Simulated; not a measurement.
Input file for the program: U-B3LYP/cc-pVTZ on BH6N (SMILES B.N), a point of a bond scan (R = 1.208 Å).

Input:
```yaml
crystal:
  periodic: [false, false, false]
  atoms:
    - {symbol: B, position_ang: [0.24110658, 0.71646625, 0.54143343]}
    - {symbol: H, position_ang: [1.06053104, 0.26654095, 1.30683230]}
    - {symbol: H, position_ang: [0.69017431, 1.54276761, -0.21704457]}
    - {symbol: H, position_ang: [-0.78508878, 1.06009332, 1.07861883]}
    - {symbol: N, position_ang: [-0.18885986, -0.56121119, -0.42410721]}
    - {symbol: H, position_ang: [-0.58238584, -1.31760815, 0.12826495]}
    - {symbol: H, position_ang: [0.61665346, -0.92530833, -0.92480236]}
    - {symbol: H, position_ang: [-0.88339810, -0.28033829, -1.11028583]}
basis:
  gaussian:
    orbitals: cc-pVTZ
hamiltonian:
  xc: {name: B3LYP}
magnetization: {spin_polarized: true, initial_magnetization: 0}
```

The log:

```
WARN dft: RAYON_NUM_THREADS=1 ignored (pool sized by the plan → 1); use --threads N
Functional definition: B3LYP
integrals: 0.04 GiB planned
747 factors; their error is unknown
mean field: 0.54 GiB planned
mean field evaluation 1: about -2259.3628 eV, gradient 3.7e1 eV
mean field evaluation 2: about -2255.7640 eV, gradient 4.7e1 eV
mean field evaluation 4: about -2265.5646 eV, gradient 1.7e0 eV
mean field evaluation 8: about -2265.5795 eV, gradient 2.2e-2 eV
mean field evaluation 16: about -2265.5709 eV, gradient 5.9e-6 eV
mean field -2265.57087429 eV, -83.2581939709 hartree, gradient 5.9e-6 eV, S^2 0.000000; 0 other end points of the search recorded, 0 dependent functions left out
reference -2265.57109717 eV, -83.2582021617 hartree; 9, 9 occupied and 135, 135 virtual orbitals, 747 factors
Total energy: -2265.57109717 eV, -83.2582021617 hartree
```

The run converged.

Cost: roughly 2.1 core-seconds.
